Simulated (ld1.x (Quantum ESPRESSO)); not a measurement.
# Ce: PAW pseudisation with PBE, scalar-relativistic reference atom.

cerium (Ce), PAW, made with ld1.x (Quantum ESPRESSO) 7.5 (PBE, scalar-relativistic). Core [Kr] 4d10 4f1, reference 5s2 5p6 5d1 6s1.75 6p0.25. Waves: 5s (bound): rcut 2.00, rcutus 2.70 bohr; 6s (bound): rcut 2.00, rcutus 2.70 bohr; 5p (bound): rcut 2.50, rcutus 2.95 bohr; 6p (bound): rcut 2.50, rcutus 2.95 bohr; 5d (bound): rcut 2.95, rcutus 5.40 bohr; 5d channel at 1.45 Ry: rcut 2.95, rcutus 5.40 bohr. Local part: all-electron potential smoothed inside 3.05 bohr (lloc = -1). Core correction: a·sin(br)/r model core, default radius (core density twice the valence density). Augmentation charge: BESSEL, radius 2.15 bohr.

All-electron outer shells of the reference configuration (PBE, scalar-relativistic, ld1.x):

| shell | level (eV) | outermost node (bohr) | outermost maximum (bohr) |
| --- | --- | --- | --- |
| 4d | -110.78 | 0.31 | 0.66 |
| 5s | -40.88 | 0.75 | 1.37 |
| 5p | -23.51 | 0.81 | 1.55 |
| 4f | -5.67 | – | 0.71 |
| 6s | -3.91 | 1.82 | 3.72 |
| 5d | -3.29 | 0.92 | 2.15 |
| 6p | -1.49 | 2.15 | 4.84 |

(1) Is the overlap operator S = 1 + Σ q|β⟩⟨β| positive definite (Bessel basis up to 400 Ry)?

Answers

(1) No: its lowest eigenvalue is -0.148, in the p channel, so the generalised eigenproblem breaks down once the basis is large enough.

Its largest configuration-test error is -3.6 meV (5s2 5p6 5d1 6s1 6p0). Test run stopped at test 3 of 7 (negative rho).

The ghost test of this file was not conclusive. Its overlap operator is not positive definite in a basis up to 400 Ry (lowest eigenvalue s -0.0031, p -0.15), so the file is unfit for use: the generalised eigenproblem breaks down once the basis is large enough, and its test numbers describe a broken file.

Cost: the run behind this needed 1.6 s on one thread (processor not recorded).
